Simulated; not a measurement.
All-electron atom: Co7+ in [Ne] 3s1.75 3p6 3d2 4p0.25 (fractional occupations, a model configuration). All-electron calculation, Dirac Kohn-Sham, AM05, spin-unpolarised, spherical densities, point nucleus; open shells fill j = l - 1/2 first. Program: a radial shooting solver on a logarithmic mesh with Libxc functionals.

Radial electron density D(r) = 4 pi r^2 rho(r):

| r (bohr) | D(r) (e/bohr) |
|---|---|
| 0.002114 | 0.7555 |
| 0.002403 | 0.9560 |
| 0.002731 | 1.207 |
| 0.003104 | 1.521 |
| 0.003528 | 1.910 |
| 0.003977 | 2.359 |
| 0.004521 | 2.945 |
| 0.005138 | 3.661 |
| 0.005839 | 4.530 |
| 0.006637 | 5.578 |
| 0.007543 | 6.827 |
| 0.008573 | 8.302 |
| 0.009744 | 10.02 |
| 0.01107 | 11.99 |
| 0.01259 | 14.21 |
| 0.01419 | 16.49 |
| 0.01613 | 19.11 |
| 0.01833 | 21.84 |
| 0.02083 | 24.57 |
| 0.02368 | 27.16 |
| 0.02691 | 29.45 |
| 0.03059 | 31.26 |
| 0.03477 | 32.41 |
| 0.03951 | 32.78 |
| 0.04491 | 32.35 |
| 0.05104 | 31.20 |
| 0.05755 | 29.67 |
| 0.06541 | 27.93 |
| 0.07434 | 26.54 |
| 0.08449 | 25.97 |
| 0.09603 | 26.55 |
| 0.1091 | 28.36 |
| 0.124 | 31.07 |
| 0.141 | 33.99 |
| 0.1602 | 36.18 |
| 0.1821 | 36.70 |
| 0.2053 | 35.15 |
| 0.2334 | 31.33 |
| 0.2652 | 25.96 |
| 0.3015 | 20.31 |
| 0.3426 | 15.76 |
| 0.3894 | 13.29 |
| 0.4426 | 13.02 |
| 0.503 | 14.17 |
| 0.5717 | 15.48 |
| 0.6498 | 15.75 |
| 0.7385 | 14.41 |
| 0.8327 | 11.89 |
| 0.9464 | 8.559 |
| 1.076 | 5.405 |
| 1.222 | 3.007 |
| 1.389 | 1.508 |
| 1.579 | 0.7247 |
| 1.795 | 0.3648 |
| 2.04 | 0.1994 |
| 2.318 | 0.1092 |
| 2.635 | 0.05340 |
| 2.971 | 0.02293 |
| 3.377 | 0.007353 |
| 3.838 | 0.001780 |
| 4.362 | 0.0003131 |

D(r) has 3 maxima, at r = 0.0392, 0.176, 0.624 bohr, and minima at 0.0845, 0.422 bohr, inside which lie 2.10, 10.59 electrons.

The run behind this took 0.09 s (wall time) on one thread (processor not recorded).
